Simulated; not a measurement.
Polarisability of neutral rubidium, [Kr] 5s1, at imaginary frequency. Method: scalar-relativistic Kohn-Sham, LB94 model potential, spin-polarised, spherical densities, finite nucleus; open shells are filled with parallel spins first (spin-orbit coupling, left out, can overturn this in heavy ions); Fermi nuclear charge, rms radius 4.2036 fm; computed with a radial shooting solver on a logarithmic mesh with Libxc functionals. Response by self-consistent Sternheimer equations with the Hartree and adiabatic LDA kernel, the relativistic mass of each level held fixed and spin-orbit coupling left out.

| w (hartree) | alpha1(iw) (bohr^3) | alpha2(iw) (bohr^5) |
|---|---|---|
| 0.00266 | 189.1 | 4453 |
| 0.0143 | 183.1 | 4333 |
| 0.0360 | 155.7 | 3782 |
| 0.0697 | 106.1 | 2737 |
| 0.118 | 61.16 | 1687 |
| 0.186 | 34.27 | 955.1 |
| 0.280 | 20.45 | 521.0 |
| 0.413 | 13.18 | 280.8 |
| 0.605 | 8.796 | 150.9 |
| 0.892 | 5.686 | 80.20 |
| 1.35 | 3.341 | 40.77 |
| 2.12 | 1.709 | 18.73 |
| 3.59 | 0.7470 | 7.180 |
| 6.94 | 0.2715 | 2.053 |
| 17.5 | 0.06519 | 0.3419 |

Static values: alpha1 = 189.3 bohr^3 (28.06 angstrom^3; uncoupled 224.0), alpha2 = 4458 bohr^5, alpha3 = 110500 bohr^7. C6 = 2231, C8 = 274800, triple-dipole C9 = 302500 atomic units. One-pole (London) frequency 4 C6 / (3 alpha1^2) = 0.083 hartree, against 0.180 for minus the highest occupied eigenvalue. Recommended static value: 319.8 bohr^3 (Schwerdtfeger and Nagle, 2023 table).

The calculation behind this took 1.9 s of wall time on one thread (processor not recorded).
